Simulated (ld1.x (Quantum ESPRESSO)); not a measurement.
**curium: PAW pseudisation with PBEsol, scalar-relativistic reference atom.**

```json
{
 "Element": "curium",
 "Generator": "ld1.x (Quantum ESPRESSO) 7.5",
 "Type": "PAW",
 "Functional": "PBEsol",
 "Relativity": "scalar-relativistic",
 "Frozen core": "[Xe] 4f14 5d10",
 "Valence charge": "18",
 "Reference configuration": "5f7 6s2 6p6 6d1 7s1.5 7p0 (charge +0.5)",
 "Partial waves": "6s (bound): rcut 1.75, rcutus 2.25 bohr; 7s (bound): rcut 1.75, rcutus 2.25 bohr; 6p (bound): rcut 2.90, rcutus 3.55 bohr; 7p (bound, empty): rcut 2.90, rcutus 3.55 bohr; 6d (bound): rcut 1.90, rcutus 2.55 bohr; 6d channel at 0.45 Ry: rcut 1.90, rcutus 2.55 bohr; 5f (bound): rcut 0.80, rcutus 1.00 bohr; 5f channel at 0.6 Ry: rcut 0.80, rcutus 1.00 bohr",
 "Local potential": "all-electron potential smoothed inside 1.35 bohr (lloc = -1)",
 "Core correction": "a·sin(br)/r model core, default radius (core density twice the valence density)",
 "Augmentation charge": "BESSEL, radius 0.70 bohr"
}
```

All-electron outer shells of the reference configuration (PBEsol, scalar-relativistic, ld1.x):

| shell | level (eV) | outermost node (bohr) | outermost maximum (bohr) |
| --- | --- | --- | --- |
| 5p | -250.46 | 0.38 | 0.65 |
| 5d | -124.05 | 0.40 | 0.73 |
| 6s | -59.19 | 0.72 | 1.23 |
| 6p | -29.06 | 0.82 | 1.49 |
| 5f | -9.88 | 0.40 | 0.91 |
| 7s | -7.16 | 1.60 | 3.15 |
| 6d | -4.83 | 0.98 | 2.22 |
| 7p | -3.16 | 2.04 | 4.42 |

Question: Does the generator finish with these settings?

Answer: Yes, a potential is produced and its reference levels are reproduced.

Question: Estimate the cutoffs (Ry, on a coarse ladder) from which the occupation-weighted sum of valence levels, in a spherical-Bessel basis at the reference potential, stays within 10 and 1 mRy of its value at 400 Ry.

Answer: 140 Ry and 230 Ry.

Question: What does a ghost test show?

Answer: Ghost states, extra bound levels that the all-electron valence spectrum of the same l lacks: s at -111.6 eV, p at -15.4 eV. A true bound ghost makes a file unfit for plane-wave use.

Question: Is the overlap operator S = 1 + Σ q|β⟩⟨β| positive definite (Bessel basis up to 400 Ry)?

Answer: Yes: its lowest eigenvalue is 0.06 (s channel).

Question: Which valence shell sets the plane-wave cutoff?

Answer: 5f: its level needs 180 Ry to come within 1 mRy, against 18 Ry for 7s.

Its largest configuration-test error is -17 meV (5f7 6s2 6p6 6d1 7s1 7p0). Test run stopped at test 3 of 7 (negative rho).

Time and hardware: the calculation behind this took 2.1 s on one thread (processor not recorded).
